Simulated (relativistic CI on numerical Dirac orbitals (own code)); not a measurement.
Calculated at this level of theory: Dirac-Coulomb-Breit CI, KLI orbitals optimised for each configuration, model QED, unscaled Slater integrals (own radial code, finite nucleus).

Configuration list (outside the closed core [Ar] 3d10): 4s²4p⁶4d⁹, 4s²4p⁶4d⁸4f, 4s²4p⁵4d¹⁰, 4s²4p⁵4d⁹4f, 4s4p⁶4d¹⁰, 4s4p⁶4d⁹4f, 4s²4p⁶4d⁸5s, 4s²4p⁶4d⁷4f5s, 4s²4p⁶4d⁸5p, 4s²4p⁵4d⁹5s, 4s²4p⁶4d⁸5f, 4s²4p⁶4d⁷5s5p, 4p⁶4d¹⁰4f, 4s²4p⁵4d⁹5d, 4s²4p⁶4d⁸6p, 4p⁶4d¹⁰5p, 4p⁶4d⁹4f², 4p⁶4d⁸4f³, 4p⁵4d¹⁰4f², 4p⁵4d⁹4f³, 4p⁶4d⁸4f²5s, 4s²4p⁶4d⁷5s², 4s²4p⁶4d⁶4f5s², 4s²4p⁵4d⁷4f5s², 4s4p⁶4d⁷4f5s², 4p⁶4d¹⁰5s, 4p⁵4d¹⁰4f5s. Double excitations out of closed p, d and f shells are left out; levels of such configurations are missing from the list, as are those of other unlisted configurations, and high levels can miss mixing partners. These lack a partner that the ground configuration has and come out too high: 4s²4p⁶4d⁸5p, 4s²4p⁵4d⁹5s, 4s²4p⁶4d⁸5f, 4s²4p⁵4d⁹5d, 4s²4p⁶4d⁸6p.

At this charge energies of transitions that change n are usually good to better than 1 %, and those within a shell (Δn = 0) to a few per cent.

Outline of the computed level scheme of Cn LXVIII. Lowest level of each configuration: 4s²4p⁶4d⁹ ²D5/2 at 0.000 eV; 4s²4p⁶4d⁸4f ²F°5/2 at 375.156 eV; 4s²4p⁵4d¹⁰ ²P°3/2 at 496.651 eV.

Some strong electric-dipole decays among the lowest 45 levels: 4s²4p⁶4d⁸4f ²F°7/2 → 4s²4p⁶4d⁹ ²D5/2 (1.9e+12 s⁻¹); 4s²4p⁶4d⁸4f ²F°5/2 → 4s²4p⁶4d⁹ ²D5/2 (1.9e+12 s⁻¹); 4s²4p⁵4d¹⁰ ²P°3/2 → 4s²4p⁶4d⁹ ²D5/2 (9.4e+11 s⁻¹); 4s²4p⁶4d⁸4f ²D°3/2 → 4s²4p⁶4d⁹ ²D5/2 (2.4e+11 s⁻¹); 4s²4p⁶4d⁸4f ²P°3/2 → 4s²4p⁶4d⁹ ²D5/2 (2.3e+11 s⁻¹); 4s²4p⁵4d¹⁰ ²P°3/2 → 4s²4p⁶4d⁹ ²D3/2 (3.9e+10 s⁻¹); 4s²4p⁶4d⁸4f ²F°7/2 → 4s²4p⁶4d⁹ ²D5/2 (3.5e+10 s⁻¹); 4s²4p⁶4d⁸4f ⁴G°5/2 → 4s²4p⁶4d⁹ ²D5/2 (3.2e+10 s⁻¹).

LS names give the leading component of a level, which can be under half, so a name can repeat, a term be missing and a line seem to break the LS rules.

The run behind this needed 10 s (wall time) on one thread of Arm Neoverse V1. The host was shared with other jobs.
